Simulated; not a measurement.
Task: These are the eigenvalues of the occupied orbitals of an atom or ion with whole-number occupations (hartree). Method: scalar-relativistic Kohn-Sham, BLYP, spin-polarised, spherical densities, finite nucleus; Fermi nuclear charge, rms radius of each element as measured or else 0.836 A^(1/3) + 0.57 fm; computed with a radial shooting solver on a logarithmic mesh with Libxc functionals.

1s down: -4374.269
1s up: -4374.269
2s up: -821.2767
2s down: -821.2764
2p up: -680.2451
2p down: -680.2448
3s up: -208.0088
3s down: -207.9933
3p up: -168.9415
3p down: -168.9253
3d up: -135.4788
3d down: -135.4662
4s up: -53.23894
4s down: -53.22852
4p up: -40.47471
4p down: -40.46602
4d up: -27.78332
4d down: -27.77384
4f up: -14.40253
4f down: -14.38744
5s up: -11.80094
5s down: -11.74906
5p up: -7.83921
5p down: -7.77010
5d up: -3.71298
5d down: -3.62615
6s up: -1.75236
6s down: -1.66059
6p up: -0.81860
6p down: -0.74806
7s up: -0.14029
7s down: -0.12831
5f up: -0.06945

Which element is it, and in what charge state? The configuration may be excited. Open shells, if any, are filled with parallel spins first.

Result: Z = 93, neptunium, charge 0: Np in [Rn] 5f5 7s2. The list shows which subshells hold electrons but not how many an open one holds; the 1s level, -4374.3 hartree, gives Z - s = 93.5 by -(Z - s)^2/2, which with screening and relativity narrows Z to a few neighbours, and the depths of the outer levels then fix element, charge and occupations together.

Time and hardware: the calculation behind this needed 0.35 s on one thread (processor not recorded).
